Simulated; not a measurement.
The numbers below are computed, except where a source is named.
All-electron atom: neutral flerovium in [Rn] 5f14 6d10 7p2 7d2 (a chosen configuration; the ground configuration is not known).

Level of theory: scalar-relativistic Kohn-Sham, AM05, spin-polarised, spherical densities, finite nucleus; open shells are filled with parallel spins first (spin-orbit coupling, left out, can overturn this in heavy ions); Fermi nuclear charge, rms radius 6.1 fm (estimated from 0.836 A^(1/3) + 0.57 fm) (a radial shooting solver on a logarithmic mesh with Libxc functionals).

Energy parts (hartree):
total: -49207.8294
kinetic: 66168.2838
electron-nucleus: -132051.8698
Hartree: 17360.6399
exchange-correlation: -684.8834

Orbitals (lengths in bohr, moments of r in powers of bohr):
1s up: occ. 1; eigenvalue (hartree) -7412.381; <r^2> 0.0001319
1s down: occ. 1; eigenvalue (hartree) -7412.380; <r^2> 0.0001319
2s up: occ. 1; eigenvalue (hartree) -1523.083; <r^2> 0.001913
2s down: occ. 1; eigenvalue (hartree) -1523.083; <r^2> 0.001913
2p up: occ. 3; eigenvalue (hartree) -1129.503; <r^2> 0.002035
2p down: occ. 3; eigenvalue (hartree) -1129.503; <r^2> 0.002035
3s up: occ. 1; eigenvalue (hartree) -410.3452; <r^2> 0.01251
3s down: occ. 1; eigenvalue (hartree) -410.3447; <r^2> 0.01251
3p up: occ. 3; eigenvalue (hartree) -305.6395; <r^2> 0.01527
3p down: occ. 3; eigenvalue (hartree) -305.6390; <r^2> 0.01527
3d up: occ. 5; eigenvalue (hartree) -244.3983; <r^2> 0.01310
3d down: occ. 5; eigenvalue (hartree) -244.3978; <r^2> 0.01310
4s up: occ. 1; eigenvalue (hartree) -118.5651; <r^2> 0.05581
4s down: occ. 1; eigenvalue (hartree) -118.5644; <r^2> 0.05581
4p up: occ. 3; eigenvalue (hartree) -84.71374; <r^2> 0.07166
4p down: occ. 3; eigenvalue (hartree) -84.71307; <r^2> 0.07166
4d up: occ. 5; eigenvalue (hartree) -61.44727; <r^2> 0.07738
4d down: occ. 5; eigenvalue (hartree) -61.44657; <r^2> 0.07738
4f up: occ. 7; eigenvalue (hartree) -40.16129; <r^2> 0.06958
4f down: occ. 7; eigenvalue (hartree) -40.16062; <r^2> 0.06958
5s up: occ. 1; eigenvalue (hartree) -31.64891; <r^2> 0.2134
5s down: occ. 1; eigenvalue (hartree) -31.64773; <r^2> 0.2134
5p up: occ. 3; eigenvalue (hartree) -20.30037; <r^2> 0.2898
5p down: occ. 3; eigenvalue (hartree) -20.29917; <r^2> 0.2898
5d up: occ. 5; eigenvalue (hartree) -11.76253; <r^2> 0.3703
5d down: occ. 5; eigenvalue (hartree) -11.76104; <r^2> 0.3702
5f up: occ. 7; eigenvalue (hartree) -3.99612; <r^2> 0.5239
5f down: occ. 7; eigenvalue (hartree) -3.99412; <r^2> 0.5238
6s up: occ. 1; eigenvalue (hartree) -6.35621; <r^2> 0.8663
6s down: occ. 1; eigenvalue (hartree) -6.35310; <r^2> 0.8664
6p up: occ. 3; eigenvalue (hartree) -3.22985; <r^2> 1.360
6p down: occ. 3; eigenvalue (hartree) -3.22666; <r^2> 1.357
6d up: occ. 5; eigenvalue (hartree) -0.98962; <r^2> 2.599
6d down: occ. 5; eigenvalue (hartree) -0.97609; <r^2> 2.528
7p up: occ. 2; eigenvalue (hartree) -0.34547; <r^2> 9.985
7p down: occ. 0; eigenvalue (hartree) -0.27675; <r^2> 10.08
7d up: occ. 2; eigenvalue (hartree) -0.04986; <r^2> 39.29

The highest occupied level is 7d up at -1.357 eV. The configuration is held as typed, so some empty levels lie below it. Spin moment in Bohr magnetons: 4. The electron density at the nucleus is 4.871e+07 e/bohr^3 (large components only). The density falls to 0.001 e/bohr^3 at r = 5.70 bohr. Summed over all electrons, <r^2> = 149.8 bohr^2, which gives a Langevin (diamagnetic) susceptibility term of -119 x 10^-6 cm^3/mol.

The calculation behind this took 0.5 s on one thread (processor not recorded).
